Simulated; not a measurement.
Polarisability of neutral seaborgium, [Rn] 5f14 6d4 7s2, at imaginary frequency. Method: scalar-relativistic Kohn-Sham, exchange-only LDA, spin-unpolarised, spherical densities, finite nucleus; Fermi nuclear charge, rms radius 5.97 fm (estimated from 0.836 A^(1/3) + 0.57 fm); computed with a radial shooting solver on a logarithmic mesh with Libxc functionals. Response by self-consistent Sternheimer equations with the Hartree and adiabatic exchange-only LDA kernel, the relativistic mass of each level held fixed and spin-orbit coupling left out.

w (hartree)  alpha1(iw) (bohr^3)
0.00266                    72.14
0.0143                     71.55
0.0360                     68.60
0.0697                     61.77
0.118                      52.02
0.186                      41.09
0.280                      30.34
0.413                      21.06
0.605                      13.89
0.892                      8.775
1.35                       5.293
2.12                       2.981
3.59                       1.487
6.94                      0.5804
17.5                      0.1309

Static values: alpha1 = 72.16 bohr^3 (10.69 angstrom^3; uncoupled 157.3). C6 = 924.5, triple-dipole C9 = 44010 atomic units. One-pole (London) frequency 4 C6 / (3 alpha1^2) = 0.237 hartree, against 0.104 for minus the highest occupied eigenvalue. Recommended static value: 40 bohr^3 (Schwerdtfeger and Nagle, 2023 table).

Beside tabulated values, note that spin-unpolarised runs miss the spin-polarisation part of the exchange energy of open shells.

Cost: the calculation behind this needed 2.6 s of wall time on one thread (processor not recorded).
